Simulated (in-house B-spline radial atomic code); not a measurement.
# Lr IX (Lr8+): [Rn] 5f9

Level of theory: Dirac-Kohn-Sham LDA exchange-only, spherical fractional occupations, Fermi nucleus of rms radius 5.94651 fm; calculated with an all-electron radial atomic-structure program (B-spline basis).

Effective charges: Z_r = [3n² - l(l+1)]/(2<r>) from the radius, Z_e = n√(-2ε) from the energy, and Slater's rules. Values are occupation-weighted means over j. An effective charge above Z reflects the relativistic contraction of the inner shells.

```
shell  electrons   ε (eV)  <r> (bohr)     Z_r     Z_e  Slater
   1s          2  -153270     0.01144  131.10  106.14  102.70
   2s          2   -30051     0.04707  127.46   93.99   98.85
   2p          6   -24614     0.04524  110.52   85.07   98.85
   3s          2  -7947.1      0.1234  109.37   72.50   91.75
   3p          6    -6447      0.1291   96.86   65.30   91.75
   3d         10  -5060.1      0.1201   87.39   57.86   81.85
   4s          2  -2247.9      0.2657   90.32   51.41   75.25
   4p          6  -1751.5      0.2887   79.68   45.38   75.25
   4d         10  -1241.7      0.3015   69.66   38.21   63.85
   4f         14   -783.2      0.2901   62.04   30.35   52.45
   5s          2  -626.84      0.5342   70.20   33.94   45.35
   5p          6  -461.85      0.6012   60.71   29.13   45.35
   5d         10  -286.11      0.6915   49.89   22.93   31.85
   6s          2  -186.18       1.101   49.03   22.19   17.60
   6p          6  -140.06       1.298   40.84   19.25   17.60
   5f          9  -134.26      0.8682   36.28   15.71   22.20
```

The least bound orbital is 6p3/2 at -131.5 eV, and it is also the most diffuse (<r> = 1.357 bohr).

Spin-orbit splittings of the orbital energies (j = l + 1/2 above j = l - 1/2 when positive): 2p 6822 eV, 3p 1617 eV, 3d 303.3 eV, 4p 445.4 eV, 4d 77.64 eV, 4f 21.97 eV, 5p 120.4 eV, 5d 18.04 eV, 6p 25.63 eV, 5f 3.334 eV.

For the 1s electron the small component carries 16.6 % of the norm, the zero-frequency Breit interaction raises the level by 765.9 eV, self-energy by 564.6 eV, and vacuum polarisation lowers it by 168.9 eV.

The density falls to 0.001 bohr⁻³ at 2.714 bohr; Σ<r²> = 33.849 bohr² gives, by the non-relativistic formula and without the paramagnetism of open shells, a Langevin diamagnetic susceptibility of -26.81×10⁻⁶ cm³/mol.

Time and hardware: the run behind this took 2.6 s (wall time) on one thread (processor not recorded).
